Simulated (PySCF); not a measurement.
# Levels of Ds¹⁰⁷⁺ from EOM-EA-GCCSD

Reference: closed-shell Ds¹⁰⁸⁺, 1s2; one electron is added. Calculated with PySCF 2.14, two-component X2C-1e with screened spin-orbit coupling, an uncontracted even-tempered set (15 s from 59 bohr⁻², ratio 2.6; 14 p from 76 bohr⁻², ratio 2.6; 6 d from 78 bohr⁻², ratio 2.8; 3 f from 3200 bohr⁻², ratio 2.8); frozen nothing; the 26 highest virtual spinors dropped; of the others 56 kept and the rest restored at second order. No Breit or QED terms. Binding energies in eV.

```csv
level,Koopmans,second order,EOM-CCSD
2s1/2,52343.8,52344.4,52344.4
2p1/2,52088.2,52089.2,52089.2
2p3/2,41394.9,41395.3,41395.3
```

Electric-dipole lines between these computed levels:

```json
{"lower": "2s1/2", "upper": "2p1/2", "ΔE (eV)": "255.25", "vacuum wavelength (nm)": "4.857"}
{"lower": "2s1/2", "upper": "2p3/2", "ΔE (eV)": "10949.1", "vacuum wavelength (nm)": "0.1132"}
```

Only part of the computed levels is shown.

The PySCF run behind this took 1.7 s of wall time on one thread of AMD EPYC 7R13. The host was shared with other jobs, which can slow a run. Work shared with other runs, such as the integrals, isn't counted.
